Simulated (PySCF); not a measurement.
Shieldings and the share of exact exchange

Molecule: `[PH2][GeH2][S][GeH3]`, Ge2H7PS.

Structure with atom numbers: `[PH2:1][GeH2:2][S:3][GeH3:4]`. Hydrogens are named by the atom that carries them.

GIAO shieldings (ppm, equivalent atoms averaged) in PySCF 2.14.0 with density-fitted response routines on the PBE0-D3(BJ)/def2-SVP geometry, basis pcSseg-1, gas phase, non-relativistic:

| functional | exact exchange (%) | σ(Ge2) | σ(Ge4) | σ(S3) |
| --- | --- | --- | --- | --- |
| BLYP | 0 | 1297.2 | 1399.5 | 737.3 |
| BP86 | 0 | 1317.4 | 1415.0 | 760.9 |
| PBE | 0 | 1327.0 | 1423.3 | 768.9 |
| B3LYP | 20 | 1354.6 | 1449.0 | 779.8 |
| PBE0 | 25 | 1397.0 | 1483.5 | 817.0 |
| mPW1PW91 | 25 | 1389.2 | 1475.4 | 811.6 |
| HF | 100 | 1573.2 | 1640.2 | 913.3 |

(1) Fit each shielding as a line in the percentage of exact exchange.

(2) What does the line predict for BHandHLYP (50 %), and what does the run give?

Results:

(1) σ(Ge2) = 1316.2 + 2.60 x (rms 11.9 ppm); σ(Ge4) = 1414.0 + 2.28 x (rms 9.2 ppm); σ(S3) = 759.9 + 1.58 x (rms 13.1 ppm). The functionals also differ in their semilocal parts, which the line can't hold; Hartree–Fock has no correlation at all.

(2) σ(Ge2): 1446.2 predicted, 1439.2 computed; σ(Ge4): 1528.0 predicted, 1522.7 computed; σ(S3): 838.9 predicted, 834.4 computed ppm.

Cost: 8 timed runs behind this (inputs of 11 atoms) took 12 to 25 s of wall time each (median 18 s), on one thread of Arm Neoverse V1 or Arm Neoverse V2. Among them: HF/pcSseg-1 NMR shielding, 12 s; PBE0/pcSseg-1 NMR shielding, 15 s; BLYP/pcSseg-1 NMR shielding, 25 s; PBE/pcSseg-1 NMR shielding, 25 s. This isn't a like-for-like benchmark. The hosts were shared with other jobs, which can slow a run.
